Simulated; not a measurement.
CuH, closed-shell singlet (the spin of the measured ground state), most abundant isotopes (62.9296 and 1.0078 u). Constants from fifth-degree fits in 1/R to seven points on the lowest solution found; no spin–orbit coupling, no relativity up to Kr; ω_e x_e and α_e move by some per cent with the fit.

Programs: an electronic-structure code (Gaussian orbitals).

```
level                                r_e (Å)  ω_e (cm⁻¹)  ω_e x_e (cm⁻¹)  α_e (cm⁻¹)
-----------------------------------  -------  ----------  --------------  ----------
PBE/def2-TZVPP                        1.4702      1906.9            35.0       0.256
```

D_e from total energies of the atoms and the molecule: 2.78 eV at PBE/def2-TZVPP.

Problem. Derive the rotational constants, the centrifugal constant, the fundamental, the zero-point energy and the force constant, and test the Morse rule for the well depth.

Solution. 
μ = 0.99194 u.
- PBE/def2-TZVPP: B_e = 16.8576/(μ r_e²) = 7.8620 cm⁻¹; B₀ = B_e − α_e/2 = 7.7341 cm⁻¹; D = 4B_e³/ω_e² = 5.35e-04 cm⁻¹; fundamental ω_e − 2ω_e x_e = 1837 cm⁻¹; zero-point energy ω_e/2 − ω_e x_e/4 = 945 cm⁻¹; k = μ(2πcω_e)² = 213 N/m; the line J = 1 ← 0 at 2B₀ = 463.7 GHz; a Morse well would hold ω_e²/(4ω_e x_e) = 3.22 eV against the computed D_e of 2.78 eV

Measured for the ground state: r_e 1.4626 Å [Huber and Herzberg (1979), NIST Chemistry WebBook]; ω_e 1941.3 cm⁻¹ [Huber and Herzberg (1979), NIST Chemistry WebBook].

The program is a quantum-chemistry and plane-wave code.
